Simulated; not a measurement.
Results of a calculation; reference values are marked as such.
Task: The mean radii <r> (bohr) of the occupied orbitals of an atom or ion are listed with their occupations. Level of theory: Dirac Kohn-Sham, PW91, spin-unpolarised, spherical densities, finite nucleus; Fermi nuclear charge, rms radius of each element as measured or else 0.836 A^(1/3) + 0.57 fm (a radial shooting solver on a logarithmic mesh with Libxc functionals).

orbital  occ.      <r>
1s1/2       2  0.01034
2s1/2       2  0.04245
2p1/2       2  0.03319
2p3/2       4  0.04605
3s1/2       2   0.1121
3p1/2       2   0.1038
3p3/2       4   0.1267
3d3/2       4   0.1082
3d5/2       6   0.1145
4s1/2       2   0.2407
4p1/2       2   0.2364
4p3/2       4   0.2786
4d3/2       4   0.2703
4d5/2       6   0.2818
4f5/2       6   0.2615
4f7/2       8   0.2669
5s1/2       2   0.4793
5p1/2       2   0.4884
5p3/2       4   0.5731
5d3/2       4   0.6108
5d5/2       6   0.6372
6s1/2       2    1.002
6p1/2       2    1.080
5f5/2       6   0.7677
5f7/2       8   0.7872
6p3/2       4    1.325
7s1/2       2    2.631
6d3/2       4    1.845
6d5/2       2    2.007
7p1/2       1    3.462

Name the element and its charge. Open shells, if any, fill j = l - 1/2 first.

Result: Z = 109, meitnerium, charge 0: Mt in [Rn] 5f14 6d6 7s2 7p1. The 1s radius gives Z: for a bare nucleus <r> = (2 gamma + 1)/(2Z) with gamma = sqrt(1 - (Z/c)^2), 0.01015 bohr for Z = 109, and screening makes it slightly larger (0.01034 here). The occupations add up to 109, and the charge is Z minus that.

The calculation behind this needed 0.33 s of wall time on one thread of Arm Neoverse N1. The host was shared, so the time is rough.
